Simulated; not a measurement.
Molecular dynamics of ClGe3H7

The input (input.yaml):

```yaml
crystal:
  periodic: [false, false, false]
  atoms:
    - { symbol: Ge, position_ang: [-0.003773, 0.013299, -0.147828] }
    - { symbol: Cl, position_ang: [0.070317, -0.143199, 2.055126] }
    - { symbol: H, position_ang: [1.479851, 0.120452, -0.612379] }
    - { symbol: Ge, position_ang: [-1.240722, 2.069237, -0.628825] }
    - { symbol: H, position_ang: [-2.681847, 1.937299, -0.074181] }
    - { symbol: H, position_ang: [-0.536375, 3.274667, 0.043637] }
    - { symbol: H, position_ang: [-1.306651, 2.303382, -2.16311] }
    - { symbol: Ge, position_ang: [-1.037733, -2.063408, -0.925874] }
    - { symbol: H, position_ang: [-2.460767, -2.175693, -0.322834] }
    - { symbol: H, position_ang: [-1.140829, -2.059607, -2.475791] }
    - { symbol: H, position_ang: [-0.18627, -3.276429, -0.472243] }
basis:
  gaussian: { orbitals: def2-SVP }
hamiltonian:
  xc: pbe
md:
  timestep: 0.25
  n_steps: 100
  ensemble: nve
  temperature: 700.0
  initial_velocities: maxwell_boltzmann
  seed: 533930
  masses: [{ species: H, mass: 2.014 }]
```

Command:

```bash
$ dft run input.yaml --threads 4 --pin off --max-ram 5120MiB --backend cpu --events-out ev --progress --plain --runs-dir out
```

It starts from a relaxed structure.

Output, in part (one step line in 2, the closing report, with atoms numbered from 0):

```
md step     0: t =     0.00 fs  T =   700.0 K  F+E_penalty+E_count = -182136.19186560 eV  E_kin = 0.814338 eV  conserved = -182135.37752761 eV  (25 SCF iters)
md step     2: t =     0.50 fs  T =   697.5 K  F+E_penalty+E_count = -182136.18890254 eV  E_kin = 0.811378 eV  conserved = -182135.37752471 eV  (26 SCF iters)
md step     4: t =     1.00 fs  T =   689.8 K  F+E_penalty+E_count = -182136.17998433 eV  E_kin = 0.802469 eV  conserved = -182135.37751557 eV  (26 SCF iters)
md step     6: t =     1.50 fs  T =   677.5 K  F+E_penalty+E_count = -182136.16570311 eV  E_kin = 0.788203 eV  conserved = -182135.37750005 eV  (25 SCF iters)
md step     8: t =     2.00 fs  T =   661.5 K  F+E_penalty+E_count = -182136.14702147 eV  E_kin = 0.769541 eV  conserved = -182135.37748011 eV  (25 SCF iters)
md step    10: t =     2.50 fs  T =   642.8 K  F+E_penalty+E_count = -182136.12520343 eV  E_kin = 0.747747 eV  conserved = -182135.37745688 eV  (25 SCF iters)
md step    12: t =     3.00 fs  T =   622.6 K  F+E_penalty+E_count = -182136.10171568 eV  E_kin = 0.724283 eV  conserved = -182135.37743250 eV  (25 SCF iters)
md step    14: t =     3.50 fs  T =   602.3 K  F+E_penalty+E_count = -182136.07809715 eV  E_kin = 0.700688 eV  conserved = -182135.37740871 eV  (21 SCF iters)
md step    16: t =     4.00 fs  T =   583.2 K  F+E_penalty+E_count = -182136.05581608 eV  E_kin = 0.678428 eV  conserved = -182135.37738855 eV  (22 SCF iters)
md step    18: t =     4.50 fs  T =   566.3 K  F+E_penalty+E_count = -182136.03612368 eV  E_kin = 0.658750 eV  conserved = -182135.37737409 eV  (21 SCF iters)
md step    20: t =     5.00 fs  T =   552.3 K  F+E_penalty+E_count = -182136.01993086 eV  E_kin = 0.642563 eV  conserved = -182135.37736759 eV  (27 SCF iters)
md step    22: t =     5.50 fs  T =   541.8 K  F+E_penalty+E_count = -182136.00771681 eV  E_kin = 0.630349 eV  conserved = -182135.37736749 eV  (22 SCF iters)
md step    24: t =     6.00 fs  T =   534.8 K  F+E_penalty+E_count = -182135.99949758 eV  E_kin = 0.622123 eV  conserved = -182135.37737450 eV  (22 SCF iters)
md step    26: t =     6.50 fs  T =   530.8 K  F+E_penalty+E_count = -182135.99483950 eV  E_kin = 0.617452 eV  conserved = -182135.37738768 eV  (22 SCF iters)
md step    28: t =     7.00 fs  T =   529.1 K  F+E_penalty+E_count = -182135.99292858 eV  E_kin = 0.615524 eV  conserved = -182135.37740505 eV  (22 SCF iters)
md step    30: t =     7.50 fs  T =   528.9 K  F+E_penalty+E_count = -182135.99267986 eV  E_kin = 0.615255 eV  conserved = -182135.37742463 eV  (22 SCF iters)
md step    32: t =     8.00 fs  T =   529.0 K  F+E_penalty+E_count = -182135.99286690 eV  E_kin = 0.615424 eV  conserved = -182135.37744310 eV  (22 SCF iters)
md step    34: t =     8.50 fs  T =   528.5 K  F+E_penalty+E_count = -182135.99226146 eV  E_kin = 0.614801 eV  conserved = -182135.37746068 eV  (21 SCF iters)
md step    36: t =     9.00 fs  T =   526.3 K  F+E_penalty+E_count = -182135.98974873 eV  E_kin = 0.612274 eV  conserved = -182135.37747462 eV  (26 SCF iters)
md step    38: t =     9.50 fs  T =   521.7 K  F+E_penalty+E_count = -182135.98442890 eV  E_kin = 0.606945 eV  conserved = -182135.37748430 eV  (26 SCF iters)
md step    40: t =    10.00 fs  T =   514.2 K  F+E_penalty+E_count = -182135.97567953 eV  E_kin = 0.598191 eV  conserved = -182135.37748895 eV  (26 SCF iters)
md step    42: t =    10.50 fs  T =   503.5 K  F+E_penalty+E_count = -182135.96318857 eV  E_kin = 0.585700 eV  conserved = -182135.37748871 eV  (26 SCF iters)
md step    44: t =    11.00 fs  T =   489.5 K  F+E_penalty+E_count = -182135.94695632 eV  E_kin = 0.569472 eV  conserved = -182135.37748430 eV  (26 SCF iters)
md step    46: t =    11.50 fs  T =   472.6 K  F+E_penalty+E_count = -182135.92727302 eV  E_kin = 0.549797 eV  conserved = -182135.37747576 eV  (26 SCF iters)
md step    48: t =    12.00 fs  T =   453.2 K  F+E_penalty+E_count = -182135.90468281 eV  E_kin = 0.527219 eV  conserved = -182135.37746424 eV  (21 SCF iters)
md step    50: t =    12.50 fs  T =   431.9 K  F+E_penalty+E_count = -182135.87993325 eV  E_kin = 0.502483 eV  conserved = -182135.37745009 eV  (22 SCF iters)
md step    52: t =    13.00 fs  T =   409.6 K  F+E_penalty+E_count = -182135.85392347 eV  E_kin = 0.476489 eV  conserved = -182135.37743443 eV  (22 SCF iters)
md step    54: t =    13.50 fs  T =   387.0 K  F+E_penalty+E_count = -182135.82764758 eV  E_kin = 0.450229 eV  conserved = -182135.37741817 eV  (21 SCF iters)
md step    56: t =    14.00 fs  T =   365.1 K  F+E_penalty+E_count = -182135.80214083 eV  E_kin = 0.424737 eV  conserved = -182135.37740334 eV  (21 SCF iters)
md step    58: t =    14.50 fs  T =   344.7 K  F+E_penalty+E_count = -182135.77842215 eV  E_kin = 0.401033 eV  conserved = -182135.37738956 eV  (22 SCF iters)
md step    60: t =    15.00 fs  T =   326.7 K  F+E_penalty+E_count = -182135.75744461 eV  E_kin = 0.380068 eV  conserved = -182135.37737664 eV  (22 SCF iters)
md step    62: t =    15.50 fs  T =   311.8 K  F+E_penalty+E_count = -182135.74004762 eV  E_kin = 0.362680 eV  conserved = -182135.37736727 eV  (21 SCF iters)
md step    64: t =    16.00 fs  T =   300.5 K  F+E_penalty+E_count = -182135.72690299 eV  E_kin = 0.349543 eV  conserved = -182135.37735990 eV  (22 SCF iters)
md step    66: t =    16.50 fs  T =   293.2 K  F+E_penalty+E_count = -182135.71848037 eV  E_kin = 0.341124 eV  conserved = -182135.37735617 eV  (21 SCF iters)
md step    68: t =    17.00 fs  T =   290.2 K  F+E_penalty+E_count = -182135.71500878 eV  E_kin = 0.337652 eV  conserved = -182135.37735667 eV  (26 SCF iters)
md step    70: t =    17.50 fs  T =   291.5 K  F+E_penalty+E_count = -182135.71645268 eV  E_kin = 0.339092 eV  conserved = -182135.37736034 eV  (21 SCF iters)
md step    72: t =    18.00 fs  T =   296.7 K  F+E_penalty+E_count = -182135.72250593 eV  E_kin = 0.345138 eV  conserved = -182135.37736822 eV  (21 SCF iters)
md step    74: t =    18.50 fs  T =   305.3 K  F+E_penalty+E_count = -182135.73259645 eV  E_kin = 0.355215 eV  conserved = -182135.37738100 eV  (22 SCF iters)
md step    76: t =    19.00 fs  T =   316.8 K  F+E_penalty+E_count = -182135.74590852 eV  E_kin = 0.368511 eV  conserved = -182135.37739703 eV  (22 SCF iters)
md step    78: t =    19.50 fs  T =   330.1 K  F+E_penalty+E_count = -182135.76142656 eV  E_kin = 0.384012 eV  conserved = -182135.37741410 eV  (22 SCF iters)
md step    80: t =    20.00 fs  T =   344.3 K  F+E_penalty+E_count = -182135.77799835 eV  E_kin = 0.400564 eV  conserved = -182135.37743391 eV  (22 SCF iters)
md step    82: t =    20.50 fs  T =   358.4 K  F+E_penalty+E_count = -182135.79439758 eV  E_kin = 0.416944 eV  conserved = -182135.37745318 eV  (21 SCF iters)
md step    84: t =    21.00 fs  T =   371.3 K  F+E_penalty+E_count = -182135.80941262 eV  E_kin = 0.431941 eV  conserved = -182135.37747115 eV  (22 SCF iters)
md step    86: t =    21.50 fs  T =   382.0 K  F+E_penalty+E_count = -182135.82192899 eV  E_kin = 0.444443 eV  conserved = -182135.37748614 eV  (26 SCF iters)
md step    88: t =    22.00 fs  T =   389.8 K  F+E_penalty+E_count = -182135.83101581 eV  E_kin = 0.453519 eV  conserved = -182135.37749673 eV  (26 SCF iters)
md step    90: t =    22.50 fs  T =   394.1 K  F+E_penalty+E_count = -182135.83600502 eV  E_kin = 0.458503 eV  conserved = -182135.37750229 eV  (25 SCF iters)
md step    92: t =    23.00 fs  T =   394.6 K  F+E_penalty+E_count = -182135.83655542 eV  E_kin = 0.459053 eV  conserved = -182135.37750199 eV  (26 SCF iters)
md step    94: t =    23.50 fs  T =   391.3 K  F+E_penalty+E_count = -182135.83269832 eV  E_kin = 0.455203 eV  conserved = -182135.37749573 eV  (26 SCF iters)
md step    96: t =    24.00 fs  T =   384.6 K  F+E_penalty+E_count = -182135.82485394 eV  E_kin = 0.447370 eV  conserved = -182135.37748353 eV  (26 SCF iters)
md step    98: t =    24.50 fs  T =   375.1 K  F+E_penalty+E_count = -182135.81381584 eV  E_kin = 0.436349 eV  conserved = -182135.37746656 eV  (22 SCF iters)
md step   100: t =    25.00 fs  T =   363.8 K  F+E_penalty+E_count = -182135.80069522 eV  E_kin = 0.423250 eV  conserved = -182135.37744565 eV  (27 SCF iters)
Total energy: -182135.80073971 eV, -6693.3672211044 hartree
Atom 0 at    -0.061827     0.103530    -0.149379 Å, force     0.610971    -2.008846    -0.628201 eV/Å
Atom 1 at     0.039136    -0.114873     1.994369 Å, force    -0.110831    -0.013520     0.894250 eV/Å
Atom 2 at     1.436914     0.175134    -0.510617 Å, force     0.255527    -0.098721    -0.241457 eV/Å
Atom 3 at    -1.163640     2.076241    -0.607271 Å, force    -0.917662     1.380832     0.890249 eV/Å
Atom 4 at    -2.575453     1.663097    -0.129533 Å, force    -0.303612     0.195196    -0.134799 eV/Å
Atom 5 at    -0.757222     3.302685     0.302241 Å, force     0.054849    -0.410142    -0.256832 eV/Å
Atom 6 at    -1.179058     2.532665    -2.045605 Å, force    -0.013684     0.088388    -0.692838 eV/Å
Atom 7 at    -1.048076    -2.169406    -0.927689 Å, force     0.488767     1.684724    -0.471699 eV/Å
Atom 8 at    -2.166518    -2.605897    -0.018377 Å, force    -0.512212    -0.192913     0.416089 eV/Å
Atom 9 at    -1.515974    -2.055529    -2.413291 Å, force    -0.012126    -0.067406     0.170041 eV/Å
Atom 10 at     0.160054    -3.070643    -0.848175 Å, force     0.460013    -0.557593     0.055197 eV/Å
Dipole moment:    -0.086981    -0.029648    -0.395664 e Å
```

All steps were run. The conserved energy stayed within 0.016 meV per atom of its start (net change 0.0075 meV per atom), so the integration is sound. A run of 0.025 ps of so small a system gives no equilibrium averages.

The same pairs are bonded in the first frame and the last. Pairs count as bonded within 1.25 times the sum of covalent radii (0.12 Å more for H–H).

Last frame:

```xyz
11
Properties=species:S:1:pos:R:3
Ge -0.062 0.103 -0.149
Cl 0.039 -0.115 1.994
H 1.437 0.175 -0.511
Ge -1.164 2.076 -0.607
H -2.575 1.663 -0.130
H -0.757 3.303 0.302
H -1.179 2.533 -2.046
Ge -1.048 -2.169 -0.928
H -2.167 -2.606 -0.018
H -1.516 -2.055 -2.413
H 0.160 -3.071 -0.848
```

The run took 2.2 min on 4 threads of Intel(R) Xeon(R) Platinum 8488C (Sapphire Rapids), on a shared host, peak memory 0.27 GiB.
